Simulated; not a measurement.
Rn, 86 electrons, occupied as [Hg] 6p5 6d1 (not the ground configuration).

All-electron calculation, scalar-relativistic Kohn-Sham, PBE, spin-unpolarised, spherical densities, finite nucleus; Fermi nuclear charge, rms radius 5.6915 fm. Program: a radial shooting solver on a logarithmic mesh with Libxc functionals.

Energy parts (hartree):
| part | energy |
|---|---|
| total | -23547.0279 |
| kinetic | 26981.3785 |
| electron-nucleus | -59045.2722 |
| Hartree | 8936.0914 |
| exchange-correlation | -419.2256 |

Orbitals (lengths in bohr, moments of r in powers of bohr):
orbital  occ.  eigenvalue (hartree)   <1/r>      <r^2>       <r^4>
1s          2             -3621.900   109.2  0.0003153   2.784e-07
2s          2             -659.7585   25.70   0.004753  0.00003936
2p          6             -559.7254   22.18   0.004119  0.00003376
3s          2             -161.9517   9.515    0.03048    0.001400
3p          6             -133.6497   8.506    0.03196    0.001599
3d         10             -106.4673   7.949    0.02651    0.001228
4s          2             -38.74628   4.123     0.1435     0.02956
4p          6             -29.47516   3.680     0.1654     0.04010
4d         10             -19.26932   3.318     0.1832     0.05225
4f         14              -8.14627   2.951     0.1962     0.07189
5s          2              -7.58401   1.790     0.6614      0.6205
5p          6              -4.87787   1.543     0.8518       1.055
5d         10              -1.88054   1.222      1.322       2.780
6s          2              -0.96530  0.7040      3.800       21.42
6p          5              -0.42433  0.5375      6.385       64.52
6d          1              -0.02295  0.1855      67.33        9636

The highest occupied level is 6d at -0.625 eV. The density falls to 0.001 e/bohr^3 at r = 4.60 bohr. The electron density at the nucleus is 4.094e+06 e/bohr^3 (large components only).

The calculation behind this needed 0.18 s (wall time) on one thread (processor not recorded).
